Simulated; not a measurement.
Es67+, 32 electrons, occupied as [Ar] 3d10 4s2 4p2. Calculated with a radial shooting solver on a logarithmic mesh with Libxc functionals: Dirac Kohn-Sham, LDA (Slater exchange, Perdew-Wang correlation), spin-unpolarised, spherical densities, finite nucleus; open shells fill j = l - 1/2 first; Fermi nuclear charge, rms radius 5.85 fm (estimated from 0.836 A^(1/3) + 0.57 fm).

Normalised radial functions P(r) = r R(r) (large component), r in bohr:

r,3s1/2,3p3/2,4p1/2
0.00092,0.6761,0.0135,0.0863
0.001037,0.7241,0.0167,0.0956
0.00116,0.7705,0.0205,0.1054
0.001308,0.8215,0.0255,0.1170
0.001475,0.8735,0.0316,0.1301
0.001663,0.9258,0.0391,0.1447
0.001875,0.9777,0.0484,0.1613
0.002097,1.0249,0.0590,0.1786
0.002365,1.0731,0.0728,0.1995
0.002666,1.1174,0.0897,0.2232
0.003006,1.1560,0.1102,0.2498
0.003362,1.1851,0.1334,0.2777
0.003791,1.2067,0.1633,0.3113
0.004274,1.2157,0.1993,0.3490
0.004819,1.2090,0.2424,0.3913
0.005434,1.1833,0.2938,0.4383
0.006078,1.1390,0.3503,0.4866
0.006853,1.0663,0.4210,0.5433
0.007726,0.9641,0.5033,0.6047
0.008711,0.8292,0.5981,0.6704
0.009744,0.6716,0.6984,0.7347
0.01099,0.4676,0.8183,0.8052
0.01239,0.2278,0.9503,0.8751
0.01397,-0.0451,1.0924,0.9411
0.01575,-0.3449,1.2408,0.9987
0.01761,-0.6404,1.3802,1.0400
0.01986,-0.9603,1.5230,1.0645
0.02239,-1.2652,1.6488,1.0608
0.02525,-1.5316,1.7444,1.0202
0.02824,-1.7215,1.7925,0.9414
0.03184,-1.8344,1.7834,0.8057
0.0359,-1.8257,1.6943,0.6117
0.04047,-1.6712,1.5084,0.3581
0.04563,-1.3562,1.2139,0.0501
0.05104,-0.9169,0.8369,-0.2743
0.05755,-0.3076,0.3298,-0.6389
0.06489,0.4065,-0.2638,-0.9872
0.07316,1.1652,-0.9080,-1.2754
0.08183,1.8465,-1.5101,-1.4466
0.09226,2.4699,-2.0988,-1.4799
0.104,2.9095,-2.5672,-1.3222
0.1173,3.1128,-2.8607,-0.9589
0.1322,3.0621,-2.9447,-0.4079
0.1479,2.8064,-2.8295,0.2270
0.1668,2.3662,-2.5247,0.9519
0.188,1.8365,-2.0876,1.6144
0.212,1.3050,-1.5922,2.1049
0.2371,0.8706,-1.1430,2.3358
0.2674,0.5102,-0.7308,2.3129
0.3015,0.2665,-0.4206,2.0434
0.3399,0.1225,-0.2153,1.6136
0.3832,0.0488,-0.0967,1.1345
0.4286,0.0179,-0.0402,0.7307
0.4833,0.0052,-0.0134,0.4008
0.5449,0.0012,-0.0037,0.1899
0.6144,0.0002,-0.0008,0.0766
0.6872,0.0000,-0.0002,0.0279
0.7748,0.0000,0.0000,0.0078
0.8736,0.0000,0.0000,0.0017

3s1/2: eigenvalue -10966.1 eV, 2 radial nodes at r = 0.0137, 0.0607 bohr, <r> = 0.129 bohr, 90 % of the charge inside 0.191 bohr. 3p3/2: eigenvalue -9236.5 eV, 1 radial node at r = 0.0616 bohr, <r> = 0.139 bohr, 90 % of the charge inside 0.208 bohr. 4p1/2: eigenvalue -5233.3 eV, 2 radial nodes at r = 0.0465, 0.142 bohr, <r> = 0.251 bohr, 90 % of the charge inside 0.360 bohr.

Cost: the calculation behind this needed 0.08 s of wall time on one thread (processor not recorded).
